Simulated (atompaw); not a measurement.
# P: PAW (atompaw) pseudisation with PBE, scalar-relativistic reference atom.

atompaw 4.2.0.5 was run on this input:

```
P 15
GGA-PBE scalarrelativistic loggrid 1500 logderivrange -3 5 201
3 3 0 0 0 0
3 1 3
0 0 0
c
c
v
c
v
2
2.15 2.05 2.05 1.70
y
0.35
n
y
0.75
n
y
0.3
y
0.95
n
custom polynom2 7 10 vanderbiltortho besselshape
3 1 troulliermartins
2.15
2.15
2.15
2.15
1.65
2.15
PWSCFOUT
UPFDX 0.0125d0 UPFXMIN -7.d0 UPFZMESH 15.d0
END
```

Command:

```bash
atompaw < P.input > P.log
```

Resulting log (summary file):

```
Completed calculations for P (AE)

 Exchange-correlation type: GGA, Perdew-Burke-Ernzerhof

 Radial integration grid is logarithmic
 r0 =   5.3031253E-04 h =   7.9546880E-03   n =      1500 rmax =   8.0000000E+01

 Scalar relativistic calculation

 AEatom converged in  32 iterations
   nz     =  15.00
   delta  =       8.970348567620E-17

 All Electron Orbital energies:
  n  l      occupancy      energy
  1  0      2.0000000E+00 -1.5318380E+02
  2  0      2.0000000E+00 -1.2788127E+01
  3  0      2.0000000E+00 -1.0267284E+00
  2  1      6.0000000E+00 -9.1500967E+00
  3  1      3.0000000E+00 -4.0474358E-01

 Total energy
   Total                    :     -683.80432759913162

 ---
 Completed calculations for P (SC)

 Exchange-correlation type: GGA, Perdew-Burke-Ernzerhof

 Radial integration grid is logarithmic
 r0 =   5.3031253E-04 h =   7.9546880E-03   n =      1500 rmax =   8.0000000E+01

 Scalar relativistic calculation

 SCatom converged in   1 iterations
   nz     =  15.00
   delta  =       4.189078590474E-17

 Valence Electron Orbital energies:
  n  l      occupancy      energy
   3  0      2.0000000E+00 -1.0267284E+00
   3  1      3.0000000E+00 -4.0474358E-01

 Total energy
   Total                    :     -683.80432760087933
   Valence                  :      -55.14064072563057

 PAW parameters:
       lmax =            2
         rc =    2.1605428093420294
        irc =         1046
   rc_shape =    2.0598215721874849
    rc_vloc =    2.0598215721874849
    rc_core =    1.7017424446380727
   Vloc: Norm-conserving Troullier-Martins with l= 3;e=   1.0000E+00
   Projector type: improved polynomial pseudization + Vanderbilt ortho.
   Bessel compensation charge shape zeroed at   2.0598E+00

 Number of basis functions     6
 No.   n  nodes  l      Energy         Cp coeff         Occ
  1    3    2    0   -0.1026728E+01  0.9320871E+02  0.2000000E+01
  2  999    3    0    0.3500000E+00  0.3120948E+00  0.0000000E+00
  3    3    1    1   -0.4047436E+00  0.2428755E+03  0.3000000E+01
  4  999    2    1    0.7500000E+00  0.1285451E+02  0.0000000E+00
  5  999    0    2    0.3000000E+00  0.1717256E+03  0.0000000E+00
  6  999    1    2    0.9500000E+00  0.7053462E+02  0.0000000E+00

 Eigenvalues of overlap operator (in the basis of projectors):
    1        2.29023772E-03
    2        2.18949391E-01
    3        8.75373267E-01
    4        8.05591688E+01
    5        2.65358512E+02
    6        1.65359935E+04

 Orbital leakage outside PAW augmentation regions
   orb  is_core?  %out_of_sphere
   1 0    T          -0.00
   2 0    T           0.00
   3 0    F          31.03
   2 1    T           0.01
   3 1    F          51.32

 Summary of PAW energies
   Total valence energy     :    -55.14065189123380
   Smooth energy            :      7.95106365081726
   One center               :    -63.09171554205106
   Smooth kinetic           :      4.75312884613717
   Vloc energy              :     -0.67739722862827
   Smooth exch-corr         :     -3.53452869566382
   One-center xc            :    -42.45013817744850
```

The run took about 2 s on one core of a shared host (Intel(R) Xeon(R) Platinum 8375C CPU @ 2.90GHz, 128 threads, 992 GiB, load 49).
